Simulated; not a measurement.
Values are calculated unless marked as measured or tabulated.
Er3+, configuration [Kr] 4d10 4f11 5s2 5p5 6s1 (not the ground configuration). Level of theory: scalar-relativistic Kohn-Sham, BLYP, spin-polarised, spherical densities, finite nucleus; open shells are filled with parallel spins first (spin-orbit coupling, left out, can overturn this in heavy ions); Fermi nuclear charge, rms radius 5.2516 fm (a radial shooting solver on a logarithmic mesh with Libxc functionals).

Unscreened Slater integrals over Kohn-Sham orbitals (cm^-1). They are taken over the spin-up orbitals.

integral,value
"F0(6s,6s)",69024
"F0(6s,4f)",89570
"G3(6s,4f)",3947.1
"F0(6s,5p)",83870
"G1(6s,5p)",7863.7
"F0(6s,5s)",85534
"G0(6s,5s)",4490.3
"F0(4f,4f)",270980
"F2(4f,4f)",127820
"F4(4f,4f)",79989
"F6(4f,4f)",57485
"F0(4f,5p)",168990
"F2(4f,5p)",57601
"G2(4f,5p)",29288
"G4(4f,5p)",22789
"F0(4f,5s)",189330
"G3(4f,5s)",34589
"F0(5p,5p)",140540
"F2(5p,5p)",75983
"F0(5p,5s)",150040
"G1(5p,5s)",100490
"F0(5s,5s)",162420

Derived for the open shells (J is the average intra-shell exchange parameter used in DFT+U). 4f: F4/F2 = 0.626, F6/F2 = 0.450, J = (286 F2 + 195 F4 + 250 F6)/6435 = 10340 cm^-1. 5p: J = F2/5 = 15200 cm^-1.

Run time: the run behind this took 0.39 s of wall time on one thread (processor not recorded).
